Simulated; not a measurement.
Problem. Isoelectronic series with 75 electrons, all held in the configuration [Xe] 4f14 5d5 6s2, which need not be the ground one along the series. Method: scalar-relativistic Kohn-Sham, PBE, spin-polarised, spherical densities, finite nucleus; open shells are filled with parallel spins first (spin-orbit coupling, left out, can overturn this in heavy ions); Fermi nuclear charge, rms radius of each element as measured or else 0.836 A^(1/3) + 0.57 fm; computed with a radial shooting solver on a logarithmic mesh with Libxc functionals. Total energies (hartree) and orbital eigenvalues (hartree) (* marks an orbital that is empty in some or all of the ions):

ion,E (hartree),5d down*,6s down,5d up
Re,-16689.5699,-0.12576,-0.17662,-0.23531
Hg5+,-19610.3632,-2.83404,-2.21847,-2.99962
At10+,-22828.9030,-6.98057,-5.35123,-7.18568
Th15+,-26360.1173,-12.31966,-9.43709,-12.55993
Am20+,-30224.5551,-18.78114,-14.45777,-19.05463
Fm25+,-34447.9447,-26.33477,-20.43126,-26.64050
Db30+,-39060.0071,-34.96647,-27.39662,-35.30393
Ds35+,-44100.3184,-44.67005,-35.41335,-45.03900

Estimate the row of Mc40+.

Solution. E (hartree) -49620.8538; 5d down* -55.44383; 6s down -44.56374; 5d up -55.84420.

Timing: 9 timed runs behind this took 0.28 to 0.32 s of wall time each (median 0.3 s), on one thread (processor not recorded).
